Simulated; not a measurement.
One change: `O=COC(F)Cl` becomes `BOC(F)Cl`.

PBE0-D4/def2-TZVP geometries, multiplicity 1. Each molecule was computed in one conformer, which needn't be the lowest.

```csv
property,`O=COC(F)Cl`
LUMO energy (PBE/def2-TZVPP) / eV,-2.05
HOMO energy (PBE/def2-TZVPP) / eV,-7.39
LUMO energy (PBE0/def2-TZVPP) / eV,-0.91
HOMO energy (B3LYP/def2-TZVPP) / eV,-8.83
HOMO–LUMO gap (PBE/def2-TZVPP) / eV,5.33
HOMO–LUMO gap (B3LYP/def2-TZVPP) / eV,7.62
```

(1) What does the change do to each property? (An estimate is asked.)

## Answers

(1) The program gave:
| property | `BOC(F)Cl` | shift |
| --- | --- | --- |
| LUMO energy (PBE/def2-TZVPP) / eV | -2.23 | -0.18 |
| HOMO energy (PBE/def2-TZVPP) / eV | -7.86 | -0.47 |
| LUMO energy (PBE0/def2-TZVPP) / eV | -1.21 | -0.30 |
| HOMO energy (B3LYP/def2-TZVPP) / eV | -9.05 | -0.22 |
| HOMO–LUMO gap (PBE/def2-TZVPP) / eV | 5.63 | 0.30 |
| HOMO–LUMO gap (B3LYP/def2-TZVPP) / eV | 7.59 | -0.03 |

With PBE0 the HOMO falls by 0.24 eV and the LUMO falls by 0.30 eV, so the gap narrows by about 0.06 eV. PBE moves the HOMO by -0.47 eV and ωB97M-V by -0.19 eV.

Positive LUMOs are unbound, so they and the gaps depend on the basis.

B3LYP here is the variant with VWN-RPA as its local correlation; programs differ in this.

Wall times of runs on species here (8 atoms): PBE0-D4/def2-TZVPP single point (2 runs), 2.4 to 4 s each; PBE0-D4/def2-TZVP vibrational analysis (2 runs), 90 s to 2.7 min each. They ran on 2 to 4 threads of Arm Neoverse V1 or Intel Xeon Platinum 8488C. The hosts were shared, and the program was a development build.
